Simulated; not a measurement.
`[OH][Y]([F])[F]` + NH₃ → `[NH2][Y]([OH])[F]` + H–F at 600 K and 1 bar (ligand exchange at a Y–F bond).

Computed with an electronic-structure code on PBE0-D4/def2-TZVP structures; ΔE is electronic, products minus reactants. CBS: MP2 limit from def2 TZ/QZ plus the TZ coupled-cluster correction, frozen cores. This one scheme is used for every species. def2 core potentials past Kr. For Y outer-core shells are correlated without core-valence functions, which leaves a few kJ/mol of doubt a bond. Each species was taken in one conformer, which may not be the lowest.

```csv
species,CCSD(T)/CBS energy (Eh),H − E (kJ/mol),S (J/(mol·K))
`[OH][Y]([F])[F]`,-313.85352,87.0,399.4
NH₃,-56.50880,112.4,219.5
`[NH2][Y]([OH])[F]`,-269.91757,155.9,430.4
H–F,-100.39570,42.3,194.0
```

H − E and S are ideal-gas, rigid-rotor, harmonic terms from PBE0-D4/def2-TZVP, for one conformer and one mirror image of each species. 1 Eh = 2625.50 kJ/mol, R = 8.31446 J/(mol·K).

Problem. By hand: ΔE, ΔH, ΔS and ΔG.

Solution. ΔE = (-269.91757) + (-100.39570) − (-313.85352) − (-56.50880) = 0.04905 Eh = 128.8 kJ/mol. Δ(H − E) = 155.9 + 42.3 − 87.0 − 112.4 = -1.2, so ΔH = 127.6 kJ/mol. ΔS = 430.4 + 194.0 − 399.4 − 219.5 = 5.5 J/(mol·K). ΔG = 127.6 − 600 × (5.5)/1000 = 124.3 kJ/mol.

Problem. By hand: the equilibrium constant, and the temperature at which ΔG would vanish if ΔH and ΔS stayed fixed.

Solution. log₁₀ K = −ΔG/(RT ln 10) = -10.8. ΔG = 0 at ΔH/ΔS = 23200 K, far beyond where these terms or the molecules hold.

The number of gas molecules stays the same, so ΔS is small and ΔH decides. A doubt of 5 kJ/mol in ΔE shifts log₁₀ K by 0.4 here. Other conformers and mirror images would add mixing entropy, several J/(mol·K) or more a flexible species. Modes under 60 cm⁻¹, often nearly free rotors, make the harmonic entropy too high. These are equilibria of isolated gas molecules and say nothing of rates. Largest T1 diagnostic: 0.015 (customary marks: 0.02 for closed shells, 0.045 for open ones).

Wall times of runs on species here (2 to 7 atoms): PBE0-D4/def2-TZVP relaxation (4 runs), 0.76 to 54 s each; PBE0-D4/def2-TZVP vibrational analysis (4 runs), 1.2 s to 2.2 min each. They ran on 2 threads of AMD EPYC 7R13 (where recorded). Some hosts were shared with other jobs. The program was a development build.
